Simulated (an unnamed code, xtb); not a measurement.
One start relaxed at several levels (xtb for GFN2-xTB, else the unnamed code in def2-TZVP; the unnamed code runs restricted): Cl3H5Si3, drawn as [SiH3][Si@H](Cl)[SiH](Cl)Cl.

```xyz
11

Si    -0.9341    -0.0252     0.2908
Si     0.7446    -1.1622     1.2237
Cl    -2.3188    -1.3678    -0.5220
Si    -0.1177     1.2716    -1.3312
Cl     0.8161     0.0717    -2.7702
Cl     1.2795     2.6007    -0.5166
H     -1.5900     0.8105     1.3073
H      0.2184    -2.0237     2.2925
H      1.7195    -0.2144     1.7832
H      1.3970    -1.9880     0.1970
H     -1.2145     2.0269    -1.9544
```
Charge 0, spin multiplicity 1.

Bonds are judged by distance (1.2 times the sum of covalent radii, 1.32 for bridging hydrogen, 1.5 where pieces are held stiffly; atoms across a flat four-ring of two O, N, S or halogen bridges, and doubly bridged s-block atoms, are not joined).

| level | first stationary point | lowering from it (kcal/mol) | final structure | point group | Cl–Si bonds (Å) | Si–Si bonds (Å) | Si–H bonds (Å) | lowest mode (cm⁻¹) | rough cost (core-s, shared machine) |
|---|---|---|---|---|---|---|---|---|---|
| GFN2-xTB | very flat minimum (lowest mode 18 cm⁻¹; its symmetry is not resolved) | 0.0 | same bonds | C1 | 2.031 to 2.042 | 2.332 to 2.340 | 1.463 to 1.473 | 18 | - |
| PBE | minimum | 0.0 | same bonds | C1 | 2.067 to 2.086 | 2.353 to 2.354 | 1.491 to 1.499 | 21 | 700 |
| PBE0 | minimum | 0.0 | same bonds | C1 | ? | ? | ? | 21 | 2000 |

Question: Estimate the withheld PBE0 entries.

Answer: 
- PBE0, Cl–Si bonds (Å): 2.050 to 2.070
- PBE0, Si–Si bonds (Å): 2.342 to 2.343
- PBE0, Si–H bonds (Å): 1.480 to 1.488

GFN2-xTB: Another start of this set ends 3.51 kcal/mol lower at this level (Cl[SiH2][SiH](Cl)[SiH2]Cl; C1).
PBE: Another start of this set ends 3.40 kcal/mol lower at this level ([SiH3][SiH2][Si](Cl)(Cl)Cl; Cs).
PBE0: Another start of this set ends 3.19 kcal/mol lower at this level ([SiH3][SiH2][Si](Cl)(Cl)Cl; Cs).
